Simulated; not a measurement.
Harmonic frequencies (cm⁻¹) at PBE0-D4/def2-TZVP from the program: 63, 99, 159, 210, 234, 253, 422, 567, 655, 731, 815, 914, 925, 942, 985, 1007, 1057, 1196, 1322, 1430, 1453, 1653, 3107, 3146, 3152, 3200, 3251.

Each molecule was computed in one conformer, which needn't be the lowest.

**Question.** Which molecule is it?
A. `[CH3][Al]([CH3])[C]#N`
B. `[GeH3][Al]([GeH3])[GeH3]`
C. `C=C[CH2][Al]([F])[F]`
D. `C[O][AlH][O]C`

**Answer.** C.

Wall times of runs on species here: PBE0-D4/def2-TZVP vibrational analysis (4 runs), 1.7 to 2.7 min each. They ran on 2 to 4 threads of various AMD EPYC and Arm Neoverse processors, plus one NVIDIA H100 GPU for one of the runs. Shared hosts and GPUs; development build.
